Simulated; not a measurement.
Reaction (isomerisation): `CSB[SiH3]` → `B[SiH](C)S`

Computed with an electronic-structure code on PBE0-D4/def2-TZVP structures; ΔE is electronic, products minus reactants. CCSD(T)/CBS is the MP2 limit (def2-TZVPP, def2-QZVPP) plus CCSD(T) − MP2 in def2-TZVPP, frozen cores. DFT in def2-TZVPP. Each species was taken in one conformer, which may not be the lowest.

```json
{"level": "PBE-QIDH", "ΔE (kJ/mol)": "10.0", "difference from CCSD(T)/CBS": "1.8"}
{"level": "PBE", "ΔE (kJ/mol)": "24.5", "difference from CCSD(T)/CBS": "16.3"}
{"level": "revPBE", "ΔE (kJ/mol)": "21.8", "difference from CCSD(T)/CBS": "13.6"}
{"level": "CAM-B3LYP", "ΔE (kJ/mol)": "12.0", "difference from CCSD(T)/CBS": "3.8"}
{"level": "LC-ωPBE", "ΔE (kJ/mol)": "7.3", "difference from CCSD(T)/CBS": "-0.9"}
{"level": "HF/def2-TZVPP", "ΔE (kJ/mol)": "-6.5", "difference from CCSD(T)/CBS": "-14.7"}
{"level": "SCS-MP2/def2-TZVPP", "ΔE (kJ/mol)": "8.4", "difference from CCSD(T)/CBS": "0.2"}
{"level": "CCSD(T)/def2-TZVPP", "ΔE (kJ/mol)": "11.2", "difference from CCSD(T)/CBS": "3.0"}
{"level": "MP2/CBS(def2)", "ΔE (kJ/mol)": "6.4", "difference from CCSD(T)/CBS": "-1.8"}
{"level": "CCSD/CBS(def2)", "ΔE (kJ/mol)": "3.0", "difference from CCSD(T)/CBS": "-5.2"}
{"level": "CCSD(T)/CBS", "ΔE (kJ/mol)": "8.2", "difference from CCSD(T)/CBS": "0"}
```

Largest T1 diagnostic among the species: 0.015.

In def2-TZVPP, CCSD(T) changes the Hartree–Fock value by +17.6 kJ/mol (the triples alone add +5.3 kJ/mol) and MP2 changes it by +15.7 kJ/mol. At CCSD(T), def2-SVP lies +22.5 kJ/mol from the extrapolated value and def2-TZVPP +3.0 kJ/mol.

CCSD(T)/CBS has its own doubt, a few kJ/mol and more with outer-core shells, so smaller differences from it don't rank the levels.

Wall-clock times of runs on species here (11 atoms): LC-wPBE/def2-TZVPP single point (2 runs), 4 to 7 s each; CCSD(T)/def2-SVP single point (2 runs), 4.3 to 7.5 s each; PBE0-D4/def2-TZVPP single point (2 runs), 4.5 to 8.5 s each; PBE0-D4/def2-TZVP relaxation (2 runs), 1.8 to 1.9 min each; PBE0-D4/def2-TZVP vibrational analysis (2 runs), 3.2 to 5.8 min each; CCSD(T)/def2-TZVPP single point (2 runs), 8.9 to 13 min each. They ran on 2 threads of Arm Neoverse N1 or Arm Neoverse V2. The hosts were shared, so the times are rough. The program was a development build.
